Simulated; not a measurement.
## The program timings: C3H3BN2 (SMILES CB(C#N)C#N)

C3H3BN2: 9 atoms, total charge 0, spin state singlet. As SMILES, `CB(C#N)C#N`. The coordinates come from a PBE0-D4/def2-TZVP relaxation.

```xyz
9

C    -0.3940   -0.5809    0.9852
B     0.1615    0.1584   -0.2510
C     0.8280   -0.5990   -1.4041
N     1.3274   -1.1985   -2.2523
C     0.0222    1.6763   -0.4065
N    -0.0948    2.8197   -0.4906
H    -1.4339   -0.8437    0.7302
H     0.1167   -1.5213    1.1941
H    -0.4447    0.0428    1.8780
```

Program: an electronic-structure code. Hardware: 1 thread of Arm Neoverse V1, shared host, so times are rough. The program fits the integrals of SCF and DFT runs by default. Its times include its search for lower SCF states.

Problem. Estimate their order by wall time, quickest first.
A. gradient at HF/STO-3G
B. gradient at HF/def2-SVP
C. gradient at CCSD(T)/6-31G* (spherical functions), 6 core orbitals frozen

Solution. A (0.93 s), B (5.7 s), C (2.2 min).
